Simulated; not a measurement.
C5H5, SMILES `C1=C[CH+]C=C1` (excited singlet) (charge 1, multiplicity 1). This singlet is an excited state, 0.32 eV above the relaxed triplet at the level frozen-core CCSD(T)/6-31g // B3LYP-D3(BJ)/def2-TZVP.

Cartesian coordinates (Å):
SMILES: C1=C[CH+]C=C1
```xyz
10

C     -1.0060    -0.6816     0.1077
C     -1.0565     0.6581     0.0383
C      0.3111     1.1089    -0.0822
C      1.2422     0.0039    -0.0873
C      0.5031    -1.1111     0.0252
H     -1.8254    -1.3800     0.2032
H     -1.9237     1.2969     0.0643
H      0.6037     2.1519    -0.1595
H      2.3131     0.0912    -0.1672
H      0.8385    -2.1381     0.0576
```
Charge +1, spin multiplicity 1.

Frozen-core energies in 6-31g from the program at a geometry from B3LYP-D3(BJ)/def2-TZVP; the HF reference has <S^2> = 0.00 (restricted, and unstable towards unrestricted orbitals) and the T1 diagnostic is 0.016.

```
level    energy (Ha)
-------  -----------
HF        -191.82392
MP2       -192.23064
CCSD      -192.27442
CCSD(T)   -192.29301
```

Question: Estimate the energies of CCSDT and CCSDT(Q), and give each level's difference from CCSDT(Q).

Answer: 
```json
[
 {"level": "MP2", "energy (Ha)": "-192.23064", "difference from CCSDT(Q) (mHa)": "65.03"},
 {"level": "CCSD", "energy (Ha)": "-192.27442", "difference from CCSDT(Q) (mHa)": "21.25"},
 {"level": "CCSD(T)", "energy (Ha)": "-192.29301", "difference from CCSDT(Q) (mHa)": "2.67"},
 {"level": "CCSDT", "energy (Ha)": "-192.29430", "difference from CCSDT(Q) (mHa)": "1.38"},
 {"level": "CCSDT(Q)", "energy (Ha)": "-192.29567", "difference from CCSDT(Q) (mHa)": "0.00"}
]
```
